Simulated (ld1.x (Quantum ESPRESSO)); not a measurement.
**lithium (Li) PAW: all-electron and pseudo phase curves**

| Property | Result |
| --- | --- |
| Element | Li (Z = 3) |
| Generator | ld1.x (Quantum ESPRESSO) 7.5 |
| Type | PAW |
| Functional | PBE |
| Relativity | non-relativistic |
| Frozen core | none |
| Valence charge | 3 |
| Reference configuration | 1s2 2s1 2p0 |
| Partial waves | 1s (bound): rcut 0.95, rcutus 1.02 bohr; 2s (bound): rcut 0.95, rcutus 1.02 bohr; 2p (bound, empty): rcut 3.30, rcutus 4.30 bohr; 2p channel at 2.35 Ry: rcut 3.30, rcutus 4.30 bohr; 3d channel at 0.05 Ry: rcut 2.55, rcutus 3.40 bohr; 3d channel at 2 Ry: rcut 2.55, rcutus 3.40 bohr |
| Local potential | all-electron potential smoothed inside 1.20 bohr (lloc = -1) |
| Core correction | none |
| Augmentation charge | BG, radius 1.05 bohr |

The phase is arctan(r·u′/u) with u = r·R(r), unwrapped; energies in Ry, scanned from -6 to 5 Ry. A pole is an energy at which the radial function vanishes at the test radius. The pseudo phase is shifted by a multiple of π to meet the all-electron one at the reference energy, and phase errors are pseudo minus all-electron; the curves can meet again beyond the range given. Levels narrower than the energy grid can be missing from the lists of poles.

For each channel, where are the poles, and over which energies does the pseudopotential scatter like the atom?

```csv
channel,radius (bohr),reference energy (Ry),"poles, all-electron","poles, pseudo",unbroken range about the reference energy with phases within 0.05 rad,phase error 1 Ry above the reference energy (rad)
s,4.63,-0.21,"0.05, 1.88, 4.80","0.05, 1.88, 4.80",the whole range,+0.000
p,4.63,-0.08,"0.23, 1.75, 4.28","0.23, 1.73, 4.14",below 0.7,-0.210
d,4.63,0.05,"1.02, 3.15","1.02, 3.18",below 4.1,+0.000
```

The ghost test of this file was not conclusive. Its overlap operator is not positive definite in a basis up to 400 Ry (lowest eigenvalue d -2.21), so the file is unfit for use: the generalised eigenproblem breaks down once the basis is large enough, and its test numbers describe a broken file.

Phases in the p channel:

```csv
E (Ry),all-electron,pseudo
-6.00,1.482,1.482
-5.74,1.480,1.480
-5.48,1.477,1.477
-5.22,1.475,1.475
-4.96,1.472,1.472
-4.70,1.470,1.470
-4.44,1.467,1.467
-4.18,1.463,1.463
-3.92,1.460,1.460
-3.66,1.456,1.456
-3.40,1.451,1.451
-3.14,1.446,1.446
-2.88,1.440,1.440
-2.62,1.433,1.433
-2.36,1.425,1.425
-2.10,1.416,1.416
-1.84,1.405,1.404
-1.58,1.390,1.390
-1.32,1.370,1.370
-1.06,1.343,1.343
-0.80,1.300,1.299
-0.54,1.216,1.215
-0.28,0.954,0.953
-0.02,-0.920,-0.921
0.24,-1.581,-1.586
0.50,-1.799,-1.815
0.76,-2.290,-2.411
1.02,-4.128,-4.212
1.28,-4.535,-4.551
1.54,-4.655,-4.661
1.80,-4.725,-4.728
2.06,-4.786,-4.787
2.32,-4.863,-4.863
2.58,-5.022,-5.025
2.84,-5.864,-5.982
3.10,-7.436,-7.487
3.36,-7.676,-7.699
3.62,-7.760,-7.776
3.88,-7.806,-7.821
4.14,-7.839,-7.854
4.40,-7.867,-7.884
4.66,-7.894,-7.916
4.92,-7.926,-7.957
```

Timing: the calculation behind this needed 1.1 s of wall time on one thread (processor not recorded).
